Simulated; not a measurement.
Results of a calculation; reference values are marked as such.
W4+, 70 electrons, occupied as [Xe] 4f14 5d2.

Level of theory: non-relativistic Kohn-Sham, BLYP, spin-polarised, spherical densities, point nucleus; open shells are filled with parallel spins first (spin-orbit coupling, left out, can overturn this in heavy ions); relativity is left out, which matters for an element this heavy (a radial shooting solver on a logarithmic mesh with Libxc functionals).

Energy parts (hartree):
total: -15288.8545
kinetic: 15285.4909
electron-nucleus: -36296.5053
Hartree: 6028.3624
exchange-correlation: -306.2024

Orbitals (lengths in bohr, moments of r in powers of bohr):
orbital  occ.  eigenvalue (hartree)       <r^4>
1s up       1             -2344.619   7.904e-07
1s down     1             -2344.619   7.904e-07
2s up       1             -386.7150   0.0001290
2s down     1             -386.7101   0.0001290
2p up       3             -370.7620  0.00008116
2p down     3             -370.7583  0.00008116
3s up       1             -89.50875    0.004502
3s down     1             -89.50726    0.004502
3p up       3             -82.11203    0.004018
3p down     3             -82.11044    0.004018
3d up       5             -68.31730    0.002733
3d down     5             -68.31426    0.002733
4s up       1             -19.18273      0.1060
4s down     1             -19.17903      0.1060
4p up       3             -16.09274      0.1172
4p down     3             -16.08882      0.1171
4d up       5             -10.46170      0.1501
4d down     5             -10.45685      0.1498
4f up       7              -3.11856      0.4138
4f down     7              -3.10969      0.4033
5s up       1              -3.95486       3.261
5s down     1              -3.90823       3.224
5p up       3              -3.04577       4.864
5p down     3              -2.99371       4.835
5d up       2              -1.66036       15.20
5d down     0              -1.60422       15.96
5f up       0              -0.65820       228.7
6s up       0              -1.31931       79.47
6s down     0              -1.29464       83.51
6p up       0              -1.07538       128.3

The highest occupied level is 5d up at -45.181 eV. Virial ratio -V/T = 2.00022. Spin moment in Bohr magnetons: 2. The electron density at the nucleus is 2.901e+05 e/bohr^3. For comparison, the ionisation energy in NIST's Atomic Spectra Database is 51.6 eV (semi-empirical). In exact Kohn-Sham theory the highest level is minus the ionisation energy, but local and semilocal functionals leave it too shallow, through self-interaction and a potential that decays too fast; potentials with the right tail come closer. Summed over all electrons, <r^2> = 32.09 bohr^2, which gives a Langevin (diamagnetic) susceptibility term of -25.4 x 10^-6 cm^3/mol.

The calculation behind this needed 0.28 s (wall time) on one thread (processor not recorded).
